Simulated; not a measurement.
Consider the atomization: `C=C(F)BS` → B• + 2 C• + F• + 4 H• + S•.

Program: an electronic-structure code. Geometries: PBE0-D4/def2-TZVP. ΔE: electronic, gas phase. CCSD(T)/CBS is the MP2 limit (def2-TZVPP, def2-QZVPP) plus CCSD(T) − MP2 in def2-TZVPP, frozen cores. This one scheme is used for every species, atoms too. Functionals use def2-TZVPP. No spin–orbit coupling; open shells (•) take unrestricted orbitals. Spin–orbit coupling would lower the free atoms: a little for B, C, F, S. One conformer a species, not always the lowest.

```tsv
species	PBE-D4 energy (Eh)
`C=C(F)BS`	-601.19539
B•	-24.61008
C•	-37.79597
F•	-99.66912
H•	-0.49962
S•	-397.93837
```

(1) Work out ΔE.

Largest T1 diagnostic among the species: 0.014.

Results:

(1) ΔE = 4 × (-0.49962) + 2 × (-37.79597) + (-24.61008) + (-99.66912) + (-397.93837) − (-601.19539) = 1.38740 Eh = +870.6 kcal/mol. CCSD(T)/CBS gives +838.7 kcal/mol.

In def2-TZVPP, CCSD(T) changes the Hartree–Fock value by +198.6 kcal/mol (the triples alone add +15.1 kcal/mol) and MP2 changes it by +218.6 kcal/mol; breaking electron pairs costs correlation energy, which Hartree–Fock lacks. From PBE to PBE0 (25 % exact exchange), in def2-TZVPP and without D4, ΔE moves by −19.0 kcal/mol: exact exchange takes away binding that semilocal exchange gives to molecules.

For atomizations the MP2-based limit and the directly extrapolated one differ by several kJ/mol either way, and by 10 to 25 for some Ge, Se and Sn compounds, so smaller differences from it don't rank the levels.

Wall times of runs on species here (9 atoms): PBE-D4/def2-TZVPP single point, 3.7 s; PBE0-D4/def2-TZVPP single point, 4.3 s; MP2/def2-QZVPP single point, 33 s; PBE0-D4/def2-TZVP relaxation, 39 s; CCSD(T)/def2-TZVPP single point, 2.7 min; PBE0-D4/def2-TZVP vibrational analysis, 2.9 min. They ran on 2 threads of Arm Neoverse V1. The hosts were shared with other jobs. The program was a development build.
